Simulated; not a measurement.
`BOC[SiH3]` → B• + C• + 7 H• + O• + Si•  (atomization)

Computed with an electronic-structure code on PBE0-D4/def2-TZVP structures; ΔE is electronic, products minus reactants. CCSD(T)/CBS adds triple-zeta CCSD(T) − MP2 to the extrapolated MP2 energy (def2 sets, frozen cores). This one scheme is used for every species, atoms too. DFT in def2-TZVPP. Open shells (•) are unrestricted, without spin–orbit coupling. Spin–orbit coupling would lower the free atoms: a little for B, C, O, Si. One conformer a species, not always the lowest.

```
         level  ΔE (kcal/mol)
   LDA (SPW92)         1041.0
     r2SCAN-D4          926.7
      PBE-QIDH          916.5
       LC-ωPBE          919.4
   HF/def2-SVP          706.3
  MP2/def2-SVP          884.4
 MP2/CBS(def2)          931.2
CCSD/CBS(def2)          913.6
```

(1) What does CCSD(T)/CBS give? (Best estimate.)

Largest T1 diagnostic among the species: 0.014.

Answers

(1) The calculation gave: +923.7 kcal/mol. The listed levels differ from it by 117.3, 3.0, -7.2, -4.3, -217.4, -39.3, 7.5, -10.1 kcal/mol.

At CCSD(T), def2-SVP lies −43.9 kcal/mol from the extrapolated value and def2-TZVPP −20.9 kcal/mol: correlation converges slowly with the basis, and small sets miss more of it in the bonded molecule than in its fragments. From BLYP to BHLYP (50 % exact exchange), in def2-TZVPP and without D4, ΔE moves by −10.0 kcal/mol: exact exchange takes away binding that semilocal exchange gives to molecules.

For atomizations the MP2-based limit and the directly extrapolated one differ by several kJ/mol either way, and by 10 to 25 for some Ge, Se and Sn compounds, so smaller differences from it don't rank the levels.

Wall times of runs on species here (11 atoms): LC-wPBE/def2-TZVPP single point, 3.5 s; PBE0-D4/def2-TZVPP single point, 3.6 s; CCSD(T)/def2-SVP single point, 4.2 s; PBE0-D4/def2-TZVP relaxation, 38 s; PBE0-D4/def2-TZVP vibrational analysis, 2.8 min; CCSD(T)/def2-TZVPP single point, 7.7 min. They ran on 2 threads of Arm Neoverse V1. The hosts were shared, so the times are rough. The program was a development build.
